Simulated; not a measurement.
The numbers below are computed, except where a source is named.
Species: Pu XI. Configuration: [Hg] 6p(1/2: 1, 3/2: 3) (not the ground configuration). Level of theory: Dirac Kohn-Sham, relativistic LDA (MacDonald-Vosko exchange, VWN5 correlation), spin-unpolarised, spherical densities, finite nucleus; Fermi nuclear charge, rms radius 5.8948 fm (a radial shooting solver on a logarithmic mesh with Libxc functionals).

Radial electron density D(r) = 4 pi r^2 rho(r):

| r (bohr) | D(r) (e/bohr) |
|---|---|
| 0.001267 | 34.17 |
| 0.001463 | 40.69 |
| 0.00169 | 48.15 |
| 0.001952 | 56.60 |
| 0.002254 | 66.01 |
| 0.002603 | 76.30 |
| 0.003006 | 87.30 |
| 0.003472 | 98.74 |
| 0.004009 | 110.2 |
| 0.00463 | 121.2 |
| 0.005305 | 130.5 |
| 0.006127 | 138.5 |
| 0.007075 | 144.1 |
| 0.008171 | 146.7 |
| 0.009437 | 146.1 |
| 0.0109 | 142.7 |
| 0.01259 | 137.4 |
| 0.01454 | 132.1 |
| 0.01679 | 128.8 |
| 0.01939 | 129.8 |
| 0.02239 | 136.3 |
| 0.02586 | 148.2 |
| 0.02986 | 162.8 |
| 0.03449 | 175.8 |
| 0.03983 | 182.4 |
| 0.046 | 179.5 |
| 0.05312 | 168.4 |
| 0.06135 | 155.2 |
| 0.07085 | 148.2 |
| 0.08183 | 152.8 |
| 0.0945 | 166.2 |
| 0.1091 | 177.3 |
| 0.126 | 173.8 |
| 0.1456 | 153.1 |
| 0.1681 | 126.5 |
| 0.1942 | 111.4 |
| 0.2242 | 115.0 |
| 0.259 | 126.7 |
| 0.2991 | 128.0 |
| 0.3454 | 110.2 |
| 0.3989 | 81.75 |
| 0.4606 | 57.96 |
| 0.5278 | 46.49 |
| 0.6095 | 41.95 |
| 0.7039 | 37.41 |
| 0.8129 | 29.73 |
| 0.9388 | 21.26 |
| 1.084 | 14.85 |
| 1.252 | 10.75 |
| 1.446 | 7.620 |
| 1.67 | 4.716 |
| 1.929 | 2.330 |
| 2.228 | 0.8670 |
| 2.572 | 0.2322 |
| 2.971 | 0.04282 |
| 3.431 | 0.005177 |
| 3.963 | 0.0003874 |

D(r) has 4 maxima, at r = 0.00850, 0.0411, 0.115, 0.283 bohr, and minima at 0.0176, 0.0720, 0.202 bohr, inside which lie 2.08, 10.87, 30.16 electrons.

Timing: the calculation behind this needed 0.17 s of wall time on one thread (processor not recorded).
